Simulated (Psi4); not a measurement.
C4H6ClF (SMILES C=CC[C@H](F)Cl), singlet, geometry from GFN2-xTB.

Psi4 was given this input:
```
memory 2 GB

molecule {
0 1
  C     3.00663704    0.04527853    0.39146185
  C     1.89376387   -0.56905710    0.04025564
  C     0.70534825    0.12521850   -0.55663919
  C    -0.51589087   -0.05650959    0.33302506
  F    -0.88231058   -1.36469783    0.38266277
  Cl   -1.90530421    0.87465284   -0.30009136
  H     3.84090214   -0.48800621    0.81287391
  H     3.13471123    1.10751063    0.26128948
  H     1.78103055   -1.63570728    0.17692937
  H     0.89899205    1.19179829   -0.67013106
  H     0.47890912   -0.30166986   -1.53714437
  H    -0.34272822    0.26967464    1.36515047
}

set basis sto-3g

energy('pbe')
print_variables()
```

Task: What is the computed number of basis functions (PBE/STO-3G run with Psi4)?

Result: 40

Task: What total energy does PBE/STO-3G give?

Result: -707.1826 Eh

Task: What dipole moment does PBE/STO-3G give?

Result: 2.22 D

Task: Estimate the nuclear repulsion energy that PBE/STO-3G returns for this input.

Result: 283.3788 Eh
